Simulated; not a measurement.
Species: Hg53+. Configuration: [Ne] 3s1 3p6 3d9 4s1 (not the ground configuration). Method: Dirac Kohn-Sham, XLYP, spin-unpolarised, spherical densities, finite nucleus; open shells fill j = l - 1/2 first; Fermi nuclear charge, rms radius 5.4648 fm; computed with a radial shooting solver on a logarithmic mesh with Libxc functionals.

Normalised radial functions P(r) = r R(r) (large component), r in bohr:

r           3p1/2   3d5/2    4s1/2
0.001133   0.0562  0.0000   0.2537
0.001277   0.0637  0.0001   0.2759
0.001429   0.0717  0.0001   0.2979
0.001611   0.0815  0.0001   0.3227
0.001816   0.0928  0.0002   0.3487
0.002048   0.1059  0.0003   0.3757
0.00229    0.1200  0.0004   0.4018
0.002582   0.1375  0.0005   0.4302
0.002911   0.1579  0.0007   0.4587
0.003283   0.1815  0.0010   0.4868
0.003672   0.2070  0.0014   0.5120
0.00414    0.2387  0.0020   0.5371
0.004668   0.2754  0.0028   0.5593
0.005263   0.3179  0.0039   0.5773
0.005886   0.3635  0.0054   0.5889
0.006637   0.4195  0.0075   0.5943
0.007483   0.4835  0.0105   0.5906
0.008437   0.5563  0.0146   0.5755
0.009513   0.6383  0.0202   0.5470
0.01064    0.7235  0.0272   0.5062
0.012      0.8236  0.0374   0.4454
0.01353    0.9322  0.0513   0.3652
0.01525    1.0476  0.0698   0.2646
0.01706    1.1588  0.0927   0.1520
0.01923    1.2779  0.1250   0.0126
0.02169    1.3909  0.1673  -0.1432
0.02445    1.4902  0.2222  -0.3099
0.02735    1.5617  0.2875  -0.4680
0.03083    1.6044  0.3754  -0.6297
0.03477    1.5990  0.4852  -0.7696
0.0392     1.5313  0.6198  -0.8711
0.04384    1.3998  0.7699  -0.9155
0.04943    1.1752  0.9578  -0.8930
0.05574    0.8577  1.1728  -0.7843
0.06284    0.4483  1.4108  -0.5827
0.07029   -0.0069  1.6467  -0.3139
0.07925   -0.5512  1.9028   0.0435
0.08936   -1.1195  2.1462   0.4390
0.1007    -1.6659  2.3564   0.8224
0.1136    -2.1385  2.5112   1.1312
0.1271    -2.4681  2.5863   1.2937
0.1433    -2.6631  2.5758   1.2797
0.1615    -2.6736  2.4624   1.0396
0.1821    -2.5034  2.2488   0.5793
0.2037    -2.2092  1.9734  -0.0028
0.2297    -1.7993  1.6238  -0.6991
0.259     -1.3542  1.2537  -1.3500
0.292     -0.9355  0.9009  -1.8334
0.3266    -0.6084  0.6154  -2.0558
0.3682    -0.3470  0.3747  -2.0238
0.4151    -0.1762  0.2060  -1.7544
0.4681    -0.0786  0.1009  -1.3442
0.5236    -0.0325  0.0461  -0.9358
0.5903    -0.0108  0.0173  -0.5585
0.6656    -0.0030  0.0055  -0.2892
0.7504    -0.0007  0.0015  -0.1286
0.8394    -0.0001  0.0004  -0.0517
0.9464    0.0000  0.0001  -0.0160
1.067     0.0000  0.0000  -0.0040

3p1/2: eigenvalue -6135.1 eV, 1 radial node at r = 0.0702 bohr, <r> = 0.165 bohr, 90 % of the charge inside 0.248 bohr. 3d5/2: eigenvalue -5177.4 eV, 0 radial nodes, <r> = 0.159 bohr, 90 % of the charge inside 0.245 bohr. 4s1/2: eigenvalue -3199.3 eV, 3 radial nodes at r = 0.0194, 0.0782, 0.204 bohr, <r> = 0.343 bohr, 90 % of the charge inside 0.484 bohr.

Cost: the run behind this took 0.1 s (wall time) on one thread (processor not recorded).
